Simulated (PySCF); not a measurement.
Run record: geometry optimisation, Pt(allyl)Cl(PH3), `[PH3]->[Pt+]12([Cl])<-[CH2]=[CH]->1[CH2-]->2`.

Computed with PBE0-D3(BJ)/def2-SVP geometry optimisation, gas phase, def2 core potentials past Kr (PySCF 2.14.0). Start geometry: GFN2-xTB. The input is one job of a driver script: a line of settings, then coordinates in Å.

Input:
```
{"job": {"xc": "PBE0", "basis": "def2-SVP", "d3": "d3bj", "grid": 1, "maxiter": 30, "shake": 0.03, "kind": "geom"}, "charge": 0, "multiplicity": 1}
Pt     0.318400    -0.042530    -0.339490
C      1.664080     0.337730     1.183100
C      0.620570    -0.543290     1.611890
C     -0.568730    -0.115530     1.551500
H      1.562780     1.398430     1.353520
H      2.695820     0.021330     1.159440
H      0.949650    -1.587120     1.828940
H     -0.868760     0.929050     1.780490
H     -1.446490    -0.816510     1.884360
Cl     1.474740     0.526800    -2.218330
P     -1.292350    -0.060390    -1.993120
H     -0.945070    -0.868460    -3.065710
H     -1.514400     1.143820    -2.768540
H     -2.669680    -0.367160    -1.924820
```

Output:
```
step   0  E = -1039.29168344  max force = 0.218573
step   1  E = -1039.32887868  max force = 0.039130
step   2  E = -1039.33167371  max force = 0.010354
step   3  E = -1039.33243581  max force = 0.004059
step   4  E = -1039.33265863  max force = 0.004614
step   5  E = -1039.33281988  max force = 0.002033
step   6  E = -1039.33286295  max force = 0.001294
step   7  E = -1039.33287852  max force = 0.001392
step   8  E = -1039.33287881  max force = 0.001545
step   9  E = -1039.33288733  max force = 0.000815
step  10  E = -1039.33289799  max force = 0.000615
step  11  E = -1039.33290086  max force = 0.000784
step  12  E = -1039.33290762  max force = 0.000529
step  13  E = -1039.33291583  max force = 0.000287
optimisation converged
```

Energies in Eh; «max force» is the largest Cartesian gradient component in Eh/bohr.

Task: How much energy does the optimisation release, in kJ/mol?

Result: E(step 0) − E(last step) = 0.041232 Eh, which is 108.3 kJ/mol.

Main results: final energy -1039.33292 Eh after 13 steps; dipole 4.82 D.

Task: Where do the atoms end?

Result: 0.155 Å rms from the input after alignment:
```
atom  x, y, z in Å
Pt1    0.2985    0.0862   -0.3999
C2     1.8076    0.2687    1.1229
C3     0.7445   -0.5561    1.5640
C4    -0.5774   -0.0273    1.5351
H5     1.8069    1.3408    1.3506
H6     2.7886   -0.1762    0.9399
H7     0.8970   -1.6370    1.6601
H8    -0.7542    1.0112    1.8403
H9    -1.4123   -0.7090    1.7213
Cl10   1.5814    0.5049   -2.3370
P11   -1.4418   -0.0247   -1.8853
H12   -1.2736   -0.9240   -2.9643
H13   -1.7183    1.1618   -2.6069
H14   -2.7662   -0.3632   -1.4975
```

Task: How long does this job take on one thread of an Arm Neoverse V2, no GPU, shared host? And the peak memory of the process?

Result: About 2.9 min, with 0.60 GiB resident at the peak, the Python interpreter and its libraries included.
Labels such as C1 count atoms from 1, the log's own numbers from 0.
